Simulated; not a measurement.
Results of a calculation; reference values are marked as such.
Species: the neptunium ion Np63+. Configuration: [Ar] 3d10 4s2 (the NIST ground configuration). Code: a radial shooting solver on a logarithmic mesh with Libxc functionals. Model: scalar-relativistic Kohn-Sham, PBEsol, spin-polarised, spherical densities, finite nucleus; Fermi nuclear charge, rms radius 5.7436 fm.

Radial electron density D(r) = 4 pi r^2 rho(r):

r (bohr)  D(r) (e/bohr)
0.001227          30.26
0.001373          34.73
0.001547          40.09
0.001745          46.08
0.001952          52.24
0.0022            59.45
0.002481          67.24
0.002775          74.97
0.003129          83.61
0.003528          92.46
0.003946          100.7
0.004449          109.2
0.005016          117.1
0.00561           123.5
0.006326          128.9
0.007132          132.7
0.007978          134.3
0.008995          134.0
0.01014           131.6
0.01134           128.0
0.01279           123.4
0.01442           118.9
0.01613           116.2
0.01819           115.9
0.0205            119.5
0.02293           126.7
0.02586           138.1
0.02916           151.8
0.03261           164.3
0.03677           174.4
0.04146           178.3
0.04637           175.0
0.05228           164.7
0.05895           150.6
0.06593           138.4
0.07434           131.1
0.08382           132.5
0.09375           140.2
0.1057            150.2
0.1192            154.3
0.1333            147.5
0.1503            127.8
0.1695            99.44
0.1895            71.81
0.2137            47.18
0.241             30.30
0.2695            20.43
0.3039            13.49
0.3426            8.349
0.3832            4.684
0.4321            2.073
0.4872           0.7197
0.5449           0.2087
0.6144          0.04105
0.6927         0.005723
0.7748        0.0006444

D(r) has 3 maxima, at r = 0.00830, 0.0415, 0.118 bohr, and minima at 0.0173, 0.0774 bohr, inside which lie 1.86, 10.94 electrons.

The run behind this took 0.14 s on one thread (processor not recorded).
